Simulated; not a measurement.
CsI, triplet, at the geometry of the source list (a higher spin typed on purpose: for a closed-shell molecule this is an excited state) (core potentials on Cs, I). Base run: HF/def2-SVP.

Input for the program:
Input:
```yaml
crystal:
  periodic: [false, false, false]
  atoms:
    - {symbol: Cs, position_ang: [-1.12140000, -0.79660000, -0.95550000]}
    - {symbol: I, position_ang: [1.12140000, 0.79660000, 0.95550000]}
basis:
  gaussian:
    orbitals: def2-SVP
hamiltonian:
  xc: hf
magnetization: {spin_polarized: true, initial_magnetization: 2}
```

Variants of this job, named by their change:

| change | ΔE vs base (kcal/mol) | <S^2> |
|---|---|---|
| base | 0.000 | 2.006 |
| charge = 1; multiplicity = 2; reference = restricted open-shell | 75.6 | 0.750 |
| charge = 0; multiplicity = 1 | ? | ? |
| charge = 2; multiplicity = 3; reference = restricted open-shell | 391.2 | 2.000 |
| charge = 2; multiplicity = 3 | 388.8 | 2.007 |
| charge = 1; multiplicity = 2 | 73.6 | 0.756 |
| charge = -1; multiplicity = 2 | ? | 0.750 |
| charge = 0; multiplicity = 7 | 387.3 | 12.001 |
| charge = 0; multiplicity = 5 | 165.6 | 6.007 |
| charge = 1; multiplicity = 4 | ? | ? |
| reference = restricted open-shell | 2.01 | 2.000 |
| charge = 0; multiplicity = 7; reference = restricted open-shell | 388.3 | 12.000 |

**Question.** Complete the blanks.

**Answer.** 
- charge = 0; multiplicity = 1, ΔE vs base (kcal/mol): -76.2
- charge = 0; multiplicity = 1, <S^2>: 0.000
- charge = -1; multiplicity = 2, ΔE vs base (kcal/mol): -84.6
- charge = 1; multiplicity = 4, ΔE vs base (kcal/mol): 228.9
- charge = 1; multiplicity = 4, <S^2>: 3.757

All states are at the same geometry, so the differences are vertical. Another spin state of an ion may lie lower. Anions depend strongly on diffuse functions, and one that lies above the neutral species isn't bound at this level. A row whose <S^2> is well above S(S+1) is a mixture of spin states.
